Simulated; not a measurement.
Isomers of C2H6F2Si, relaxed with PBE0-D4/def2-TZVP; electronic energies, one conformer each and not always the lowest. Functionals use def2-TZVPP; CBS adds triple-zeta CCSD(T) − MP2 to the MP2 limit of def2-TZVPP and def2-QZVPP.

Q: Order them by energy at frozen-core CCSD(T)/CBS, lowest first. (Best estimate.)
A. `C[Si](C)(F)F`
B. `CC(F)[SiH2]F`
C. `C[SiH](F)CF`
D. `C[SiH2]C(F)F`

A: A (0.0 kJ/mol), C (285.6 kJ/mol), B (326.6 kJ/mol), D (490.0 kJ/mol).

Q: How do ωB97M-V, MP2/CBS(def2), PBE0-D4, B3LYP place them (kJ/mol, against `C[Si](C)(F)F`)? (Estimate.)

A: The calculation gave: 
```
        isomer  ωB97M-V  MP2/CBS(def2)  PBE0-D4  B3LYP
`C[SiH2]C(F)F`    476.1          510.0    465.1  468.2
 `C[SiH](F)CF`    279.8          296.4    275.0  272.7
`CC(F)[SiH2]F`    322.3          338.7    316.9  314.5
```

B3LYP here is the variant with VWN-RPA as its local correlation; programs differ in this.

Wall-clock times of runs on species here: CCSD(T)/def2-TZVPP single point (4 runs), 82 s to 2.7 min each. They ran on 4 threads of Arm Neoverse V2 or Intel Xeon at 2.6 GHz. Shared hosts; development build.
